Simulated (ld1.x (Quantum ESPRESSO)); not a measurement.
# Nd (Z = 60): PAW pseudisation with PW91, scalar-relativistic reference atom.

The input file (ld1.x (Quantum ESPRESSO) 7.5):

```
&input
   title='Nd', zed=60., rel=1, dft='PW91', iswitch=3,
   config='[Xe] 4f4 5d0 6s1 6p0',
   nld=4, rlderiv=2.90, eminld=-5.0, emaxld=5.0, deld=0.02
 /
 &inputp
   pseudotype=3, lpaw=.true., tm=.true., lloc=-1, rcloc=1.75,
   nlcc=.true., new_core_ps=.true., rcore=0.95,
   which_augfun='GAUSS', rmatch_augfun=1.10,
   file_pseudopw='Nd.UPF', file_wfcaegen='ae.wfc', file_wfcncgen='nc.wfc', file_beta='beta', file_chi='chi', file_wfcusgen='us.wfc'
 /
8
5S  1  0   2.00   0.00  2.05  2.15  0.0
6S  2  0   1.00   0.00  2.05  2.15  0.0
5P  2  1   6.00   0.00  2.25  2.60  0.0
6P  3  1   0.00   0.00  2.25  2.60  0.0
5D  3  2   0.00   0.00  2.50  2.65  0.0
5D  3  2   0.00   1.30  2.50  2.65  0.0
4F  4  3   4.00   0.00  1.40  1.85  0.0
4F  4  3   0.00   3.15  1.40  1.85  0.0
 &test
   configts(1)='4f4 5s2 5p6 5d0 6s1 6p0'
 /
```

Command:

```bash
ld1.x < Nd.in > Nd.out
```

The program printed (shortened: banner, matrices, multipoles, cross overlaps and the repeated all-electron block are left out):

```
[... start of the log left out ...]
     s(5P/5P) =  1.000000  <r> =   1.7239  <r2> =    3.3746  r(max) =   1.5003
     s(4D/4D) =  1.000000  <r> =   0.7071  <r2> =    0.5804  r(max) =   0.6176
     s(4F/4F) =  1.000000  <r> =   1.1054  <r2> =    1.7007  r(max) =   0.6657
     s(5D/5D) =  1.000000  <r> =   2.8658  <r2> =    9.7871  r(max) =   2.1558
     s(6S/6S) =  1.000000  <r> =   4.0173  <r2> =   18.1437  r(max) =   3.5543
     s(6P/6P) =  1.000000  <r> =   5.1313  <r2> =   29.5714  r(max) =   4.4511

     ------------------------ End of All-electron run ------------------------

     --------------------- Generating PAW atomic setup --------------------

      Generating local potential from pseudized AE potential:
      Matching radius rcloc =   1.7500

      Local pseudo, rcloc= 1.743 Estimated cut-off energy=     8.03 Ry

      Computing core charge for nlcc:

       r > 0.96 : true rho core
      Core charge pseudized with two Bessel functions
      Integrated core pseudo-charge :  24.78
      Wfc-us  5S rcutus= 2.129  Estimated cut-off energy=    11.83 Ry
      Wfc-us  6S rcutus= 2.129  Estimated cut-off energy=    23.06 Ry
      Wfc-us  5P rcutus= 2.600  Estimated cut-off energy=    12.54 Ry
      Wfc-us  6P rcutus= 2.600  Estimated cut-off energy=    23.00 Ry
      Wfc-us  5D rcutus= 2.666  Estimated cut-off energy=    15.93 Ry
      Wfc-us  5D rcutus= 2.666  Estimated cut-off energy=    26.96 Ry
      Wfc-us  4F rcutus= 1.832  Estimated cut-off energy=    47.35 Ry
           3        1258        1257   100.04853695435048

 %%%%%%%%%%%%%%%%%%%%%%%%%%%%%%%%%%%%%%%%%%%%%%%%%%%%%%%%%%%%%%%%%%%%%%%%%%%%%%
     Error in routine compute_chi (1):
     n is too large
 %%%%%%%%%%%%%%%%%%%%%%%%%%%%%%%%%%%%%%%%%%%%%%%%%%%%%%%%%%%%%%%%%%%%%%%%%%%%%%

     stopping ...
```

The run stopped because near the origin the numerical χ = (ε − T − V_loc)φ did not join its small-r series within 0.05 bohr.

The run took about 0.87 s on one core of a shared server CPU.
